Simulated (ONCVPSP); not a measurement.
# BLYP ONCV dataset for tellurium, scalar-relativistic all-electron reference.

ONCVPSP 4.0.1 input, shortened (lines: element, Z, core and valence counts, functional; n l f; lmax; l rc ep ncon nbas qcut; lloc lpopt rc5 dvloc0; l nproj debl; icmod fcfact rcfact), BLYP, scalar-relativistic:

```
  Te 52.00    9    2  -106131      upf
    1    0    2.00
    2    0    2.00
    2    1    6.00
    3    0    2.00
    3    1    6.00
    3    2   10.00
    4    0    2.00
    4    1    6.00
    4    2   10.00
    5    0    1.75
    5    1    4.25
    1
    0    1.50    0.00    3    7    5.30
    1    1.50    0.00    5    9    6.50
    1    5    1.50    0.00
    0    3    3.70
    1    0    1.40
    0    0.00    0.00
```

All-electron outer shells of the reference configuration (BLYP, scalar-relativistic, ld1.x):

```tsv
shell	level (eV)	outermost node (bohr)	outermost maximum (bohr)
4p	-114.47	0.38	0.74
4d	-41.76	0.36	0.81
5s	-15.19	0.91	1.77
5p	-5.93	1.00	2.17
```

Problem. Does this generation succeed?

Solution. No. ONCVPSP 4.0.1 stopped with "ERROR pspot: first pseudo wave function has node, program will stop": the optimised pseudo-wave of the first projector has a node, so the radial equation cannot be inverted for a potential. It happened in the s channel.

Timing: the ONCVPSP run behind this lasted 0.34 s of wall time on one thread (processor not recorded).
